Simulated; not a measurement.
`BC[SiH2]CC` + `[NH2][AlH2]` → `BC[SiH2][NH][AlH2]` + `CC`  (ligand exchange at the Si–C bond)

Gas-phase electronic energies from the program, PBE0-D4/def2-TZVP geometries. CCSD(T)/CBS is the MP2 limit (def2-TZVPP, def2-QZVPP) plus CCSD(T) − MP2 in def2-TZVPP, frozen cores. This one scheme is used for every species. Functionals use def2-TZVPP. B3LYP here is the variant with VWN-RPA as its local correlation; programs differ in this. Each species was taken in one conformer, which may not be the lowest.

(1) Is it downhill or uphill in electronic energy at CCSD(T)/CBS, and by how much? (Best estimate.)

(2) What do these levels give: ωB97M-V, PBE, r2SCAN, B3LYP, MP2/def2-TZVPP, SCS-MP2/def2-TZVPP, CCSD/def2-TZVPP, CCSD(T)/def2-TZVPP, HF/def2-QZVPP, MP2/def2-QZVPP, SCS-MP2/def2-QZVPP, HF/CBS(def2)? (An estimate is asked.)

Largest T1 diagnostic among the species: 0.012.

Results:

(1) The program gave: Downhill: ΔE = -0.66 eV.

(2) The program gave: ωB97M-V -0.64, PBE -0.60, r2SCAN -0.66, B3LYP -0.70, MP2/def2-TZVPP -0.68, SCS-MP2/def2-TZVPP -0.71, CCSD/def2-TZVPP -0.69, CCSD(T)/def2-TZVPP -0.67, HF/def2-QZVPP -0.83, MP2/def2-QZVPP -0.68, SCS-MP2/def2-QZVPP -0.71, HF/CBS(def2) -0.83 eV.

From PBE to PBE0 (25 % exact exchange), in def2-TZVPP and without D4, ΔE moves by −0.03 eV. In def2-TZVPP, CCSD(T) changes the Hartree–Fock value by +0.15 eV (the triples alone add +0.02 eV) and MP2 changes it by +0.14 eV.

Wall-clock times of runs on species here (6 to 16 atoms): PBE0-D4/def2-TZVPP single point (4 runs), 0.65 to 4.9 s each; CCSD(T)/def2-TZVPP single point (4 runs), 6 s to 21 min each. They ran on 2 to 4 threads of Arm Neoverse V1 (where recorded). Some hosts were shared, and the program was a development build.
